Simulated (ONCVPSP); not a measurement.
Transferability test, ONCV potential for At (Z = 85)

ONCVPSP 4.0.1 input, shortened (lines: element, Z, core and valence counts, functional; n l f; lmax; l rc ep ncon nbas qcut; lloc lpopt rc5 dvloc0; l nproj debl; icmod fcfact rcfact), BLYP, fully relativistic:

```
  At 85.00   10    5  -106131      upf
    1    0    2.00
    2    0    2.00
    2    1    6.00
    3    0    2.00
    3    1    6.00
    3    2   10.00
    4    0    2.00
    4    1    6.00
    4    2   10.00
    4    3   14.00
    5    0    2.00
    5    1    6.00
    5    2   10.00
    6    0    2.00
    6    1    4.50
    2
    0    1.30    0.00    3    7    9.60
    1    1.25    0.00    4    7   11.90
    2    1.20    0.00    5    8    8.30
    4    3    1.00    1.00
    0    2    2.80
    1    2    3.90
    2    2    0.70
    0    0.00    0.00
```

Open shells are filled in proportion to 2j + 1.

In the d channel the program set the typed energies aside and used -1.539, 0.250 Ha (j = l + 1/2; the other j can differ).

Energies are relative to the spin-unpolarised reference configuration 5s2 5p6 5d10 6s2 6p4.5; without spin polarisation the order of configurations can differ from experiment.

```csv
valence configuration,charge,ΔE all-electron (eV),error AE − PS (meV)
5s2 5p6 5d10 6s2 6p5,0,-4.297,-0.4
5s2 5p6 5d10 6s2 6p4,+1,6.252,+0.5
5s2 5p6 5d10 6s2 6p3,+2,25.058,+1.6
5s2 5p6 5d9 6s2 6p5,+1,41.572,+4.9
```

The ONCVPSP run behind this took 4.9 s of wall time on one thread (processor not recorded).
